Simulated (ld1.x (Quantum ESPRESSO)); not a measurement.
# Building the ultrasoft potential for thorium (PW91, scalar-relativistic).

```
Element                 : Th (Z = 90)
Generator               : ld1.x (Quantum ESPRESSO) 7.5
Type                    : ultrasoft
Functional              : PW91
Relativity              : scalar-relativistic
Frozen core             : [Xe] 4f14 5d10 6s2
Valence charge          : 10
Reference configuration : 5f0 6p6 6d1 7s0 7p0 (charge +3)
Partial waves           : 7s (bound, empty): rcut 2.45, rcutus 2.80 bohr; 7s channel at 0.8 Ry: rcut 2.45, rcutus 2.80 bohr; 6p (bound): rcut 2.45, rcutus 3.00 bohr; 7p (bound, empty): rcut 2.45, rcutus 3.00 bohr; 6d (bound): rcut 2.45, rcutus 3.10 bohr; 6d channel at 0.6 Ry: rcut 2.45, rcutus 3.10 bohr; 5f (bound, empty): rcut 1.50, rcutus 1.80 bohr; 5f channel at 1 Ry: rcut 1.50, rcutus 1.80 bohr
Local potential         : all-electron potential smoothed inside 2.65 bohr (lloc = -1)
Core correction         : a·sin(br)/r model core inside 1.80 bohr
Augmentation charge     : built from norm-conserving waves at rcut, not smoothed further
```

All-electron outer shells of the reference configuration (PW91, scalar-relativistic, ld1.x):

| shell | level (eV) | outermost node (bohr) | outermost maximum (bohr) |
| --- | --- | --- | --- |
| 5d | -113.54 | 0.44 | 0.83 |
| 6s | -68.28 | 0.81 | 1.40 |
| 6p | -45.29 | 0.92 | 1.67 |
| 5f | -25.96 | 0.46 | 1.13 |
| 6d | -22.93 | 1.12 | 2.25 |
| 7s | -21.96 | 1.78 | 3.12 |
| 7p | -16.38 | 2.15 | 3.91 |

Question: Does the generator finish with these settings?

Answer: Yes, a potential is produced.

Question: Is the overlap operator S = 1 + Σ q|β⟩⟨β| positive definite (Bessel basis up to 400 Ry)?

Answer: Barely: its lowest eigenvalue is 0.003 (p channel).

Test run stopped at test 1 of 7 (negative rho).

A Bessel basis up to 400 Ry misses an occupied level by 0.76 Ry, so cutoffs and ghosts were not judged.

The calculation behind this took 2 s on one thread (processor not recorded).
